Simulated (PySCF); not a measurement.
Isomers of C8H11BO.

All values: CAM-B3LYP/def2-SVPD (PySCF) at PBE0-D3(BJ)/def2-SVP geometries, gas phase, one conformer each. Core orbitals are frozen in the response; Δα² is half the sum of the squared differences of the principal polarisabilities.

(1) Rank by polarisability anisotropy Δα, lowest first.
A. `[cH:1]1[cH:2][o:3][c:4]([B:5]2[CH2:6][CH2:7][CH2:8][CH2:9]2)[cH:10]1` with O3–C4–B5–C6 4°, C4–B5–C6–C7 -171°, B5–C6–C7–C8 -30°, C6–C7–C8–C9 39°, C7–C8–C9–B5 -32°
B. `[CH3:1][CH2:2][O:3][BH:4][c:5]1[cH:6][cH:7][cH:8][cH:9][cH:10]1` with C1–C2–O3–B4 -107°, C2–O3–B4–C5 177°, O3–B4–C5–C6 180°
C. `[CH3:1][O:2][C:3]1=[CH:4][CH:5]=[CH:6][CH:7]=[CH:8][B:9]1[CH3:10]` with C1–O2–C3–C4 0°
D. `[CH3:1][CH2:2][CH2:3][C:4]#[C:5][C:6]#[C:7][BH:8][O:9][CH3:10]` with C1–C2–C3–C4 -179°, C7–B8–O9–C10 180°
E. `[CH2:1]=[CH:2][CH2:3][B:4]([CH3:5])[c:6]1[cH:7][cH:8][cH:9][o:10]1` with C1–C2–C3–B4 -91°, C2–C3–B4–C5 -83°, C3–B4–C6–C7 -174°

(2) Rank by HOMO–LUMO gap, highest first.
A. `[cH:1]1[cH:2][o:3][c:4]([B:5]2[CH2:6][CH2:7][CH2:8][CH2:9]2)[cH:10]1` with O3–C4–B5–C6 4°, C4–B5–C6–C7 -171°, B5–C6–C7–C8 -30°, C6–C7–C8–C9 39°, C7–C8–C9–B5 -32°
B. `[CH2:1]=[CH:2][CH2:3][B:4]([CH3:5])[c:6]1[cH:7][cH:8][cH:9][o:10]1` with C1–C2–C3–B4 -91°, C2–C3–B4–C5 -83°, C3–B4–C6–C7 -174°
C. `[CH3:1][O:2][C:3]1=[CH:4][CH:5]=[CH:6][CH:7]=[CH:8][B:9]1[CH3:10]` with C1–O2–C3–C4 0°
D. `[CH3:1][CH2:2][O:3][BH:4][c:5]1[cH:6][cH:7][cH:8][cH:9][cH:10]1` with C1–C2–O3–B4 -107°, C2–O3–B4–C5 177°, O3–B4–C5–C6 180°

(3) Rank by vertical ionisation energy (ΔSCF), lowest first.
A. `[CH2:1]=[CH:2][CH2:3][B:4]([CH3:5])[c:6]1[cH:7][cH:8][cH:9][o:10]1` with C1–C2–C3–B4 -91°, C2–C3–B4–C5 -83°, C3–B4–C6–C7 -174°
B. `[CH3:1][CH2:2][CH2:3][C:4]#[C:5][C:6]#[C:7][BH:8][O:9][CH3:10]` with C1–C2–C3–C4 -179°, C7–B8–O9–C10 180°
C. `[CH3:1][CH2:2][O:3][BH:4][c:5]1[cH:6][cH:7][cH:8][cH:9][cH:10]1` with C1–C2–O3–B4 -107°, C2–O3–B4–C5 177°, O3–B4–C5–C6 180°
D. `[CH3:1][O:2][C:3]1=[CH:4][CH:5]=[CH:6][CH:7]=[CH:8][B:9]1[CH3:10]` with C1–O2–C3–C4 0°

Results:

(1) E (6.60 Å³), A (9.09 Å³), B (10.03 Å³), C (11.25 Å³), D (21.62 Å³).

(2) D (8.32 eV), A (7.90 eV), B (7.71 eV), C (6.86 eV).

(3) D (7.97 eV), A (8.64 eV), B (8.81 eV), C (9.05 eV).

All values together:

```
          SMILES  μ (D)  HOMO (eV)  LUMO (eV)  α (Å³)  Δα (Å³)  ΔSCF removal energy (eV)
 C=CCB(C)c1ccco1   1.27      -8.02      -0.31   16.69     6.60                      8.64
    CCCC#CC#CBOC   0.60      -8.16      -0.51   19.78    21.62                      8.81
 COC1=CC=CC=CB1C   2.41      -7.41      -0.55   18.04    11.25                      7.97
c1coc(B2CCCC2)c1   1.31      -8.14      -0.24   16.14     9.09                      8.82
    CCOBc1ccccc1   0.96      -8.42      -0.10   16.83    10.03                      9.05
```

Conformers: `[CH2:1]=[CH:2][CH2:3][B:4]([CH3:5])[c:6]1[cH:7][cH:8][cH:9][o:10]1` with C1–C2–C3–B4 -91°, C2–C3–B4–C5 -83°, C3–B4–C6–C7 -174°; `[CH3:1][CH2:2][CH2:3][C:4]#[C:5][C:6]#[C:7][BH:8][O:9][CH3:10]` with C1–C2–C3–C4 -179°, C7–B8–O9–C10 180°; `[CH3:1][O:2][C:3]1=[CH:4][CH:5]=[CH:6][CH:7]=[CH:8][B:9]1[CH3:10]` with C1–O2–C3–C4 0°; `[cH:1]1[cH:2][o:3][c:4]([B:5]2[CH2:6][CH2:7][CH2:8][CH2:9]2)[cH:10]1` with O3–C4–B5–C6 4°, C4–B5–C6–C7 -171°, B5–C6–C7–C8 -30°, C6–C7–C8–C9 39°, C7–C8–C9–B5 -32°; `[CH3:1][CH2:2][O:3][BH:4][c:5]1[cH:6][cH:7][cH:8][cH:9][cH:10]1` with C1–C2–O3–B4 -107°, C2–O3–B4–C5 177°, O3–B4–C5–C6 180°.

Q: By how much does the ΔSCF value exceed −ε(HOMO) over the species that have both?

A: By 0.56 to 0.68 eV, 0.63 eV on average, over 5 species.

Time and hardware: 5 timed runs behind this (TDDFT CAM-B3LYP/def2-SVPD; inputs of 21 atoms) needed 4.8 to 9.5 min of wall time each (median 6.9 min), on one thread of Arm Neoverse V1 or Arm Neoverse V2. The hosts were shared with other jobs, which can slow a run.
